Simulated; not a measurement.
All-electron atom: Mc in [Rn] 5f14 6d10 7s2 7p3 (a chosen configuration; the ground configuration is not known).

All-electron calculation, scalar-relativistic Kohn-Sham, r2SCAN, spin-polarised, spherical densities, finite nucleus; open shells are filled with parallel spins first (spin-orbit coupling, left out, can overturn this in heavy ions); meta-GGA in the generalised Kohn-Sham scheme; Fermi nuclear charge, rms radius 6.1 fm (estimated from 0.836 A^(1/3) + 0.57 fm). Program: a radial shooting solver on a logarithmic mesh with Libxc functionals.

Energy parts (eV):
part                       energy
total                 -1372359.18
kinetic                1862591.43
electron-nucleus      -3698570.27
Hartree                 483148.52
exchange-correlation    -19528.86

Orbitals (lengths in bohr, moments of r in powers of bohr; r(max) is where P^2 peaks):
orbital  occ.  eigenvalue (eV)    r(max)      <r^4>
1s up       1        -207056.2  0.004875  5.219e-08
1s down     1        -207056.2  0.004875  5.219e-08
2s up       1        -42784.81   0.03245  6.219e-06
2s down     1        -42784.80   0.03245  6.219e-06
2p up       3        -31479.83   0.03069  8.056e-06
2p down     3        -31479.81   0.03069  8.056e-06
3s up       1        -11569.65   0.09454  0.0002231
3s down     1        -11569.64   0.09454  0.0002231
3p up       3        -8560.280    0.1041  0.0003486
3p down     3        -8560.269    0.1041  0.0003486
3d up       5        -6832.963   0.08667  0.0002852
3d down     5        -6832.954   0.08667  0.0002852
4s up       1        -3365.221    0.2100   0.004143
4s down     1        -3365.201    0.2100   0.004143
4p up       3        -2391.502    0.2374   0.006991
4p down     3        -2391.484    0.2374   0.006991
4d up       5        -1732.558    0.2405   0.008557
4d down     5        -1732.538    0.2405   0.008557
4f up       7        -1135.745    0.2025   0.007661
4f down     7        -1135.726    0.2025   0.007660
5s up       1        -901.8481    0.4181    0.05938
5s down     1        -901.7905    0.4181    0.05938
5p up       3        -577.9659    0.4821     0.1108
5p down     3        -577.9241    0.4821     0.1108
5d up       5        -334.8490    0.5288     0.1861
5d down     5        -334.8007    0.5288     0.1860
6s up       1        -178.5060    0.8191     0.9658
6s down     1        -178.3651    0.8191     0.9681
5f up       7        -113.3562    0.5761     0.4027
5f down     7        -113.2862    0.5761     0.4027
6p up       3         -87.5093    0.9950      2.446
6p down     3         -87.4757    0.9956      2.437
6d up       5         -22.2407     1.252      10.50
6d down     5         -21.9562     1.250      9.339
7s up       1         -19.4748     1.827      37.22
7s down     1         -17.9773     1.792      30.83
7p up       3          -5.1372     2.653      222.8

The highest occupied level is 7p up at -5.137 eV. Spin moment in Bohr magnetons: 3. The electron density at the nucleus is 5.382e+07 e/bohr^3 (large components only). The spin density at the nucleus is -359.1 e/bohr^3 (1s -7.5, 2s 4.7, 3s 3.4, 4s 1.5, 5s 3.4, 6s 9.3, 7s -373.9). Summed over all electrons, <r^2> = 93.91 bohr^2, which gives a Langevin (diamagnetic) susceptibility term of -74.4 x 10^-6 cm^3/mol. The density falls to 0.001 e/bohr^3 at r = 4.87 bohr.

The run behind this needed 0.45 s (wall time) on one thread (processor not recorded).
